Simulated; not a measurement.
Harmonic frequencies (cm⁻¹) at PBE0-D4/def2-TZVP from the program: 46, 83, 172, 198, 250, 338, 410, 421, 454, 563, 654, 715, 736, 796, 852, 1119, 1158, 1264, 1395, 2170, 2190, 2711, 3083, 3813.

Each molecule was computed in one conformer, which needn't be the lowest.

Q: Which molecule is it?
A. `[NH2][Al]1[CH2][O]1`
B. `N=C=C[O][AlH2]`
C. `O[CH](Cl)[GeH2][SH]`
D. `CC(N)C=O`

A: C.

Wall-clock times of runs on species here: PBE0-D4/def2-TZVP vibrational analysis (4 runs), 89 s to 3.4 min each. They ran on 2 to 4 threads of various Arm Neoverse and Intel Xeon processors. Shared hosts; development build.
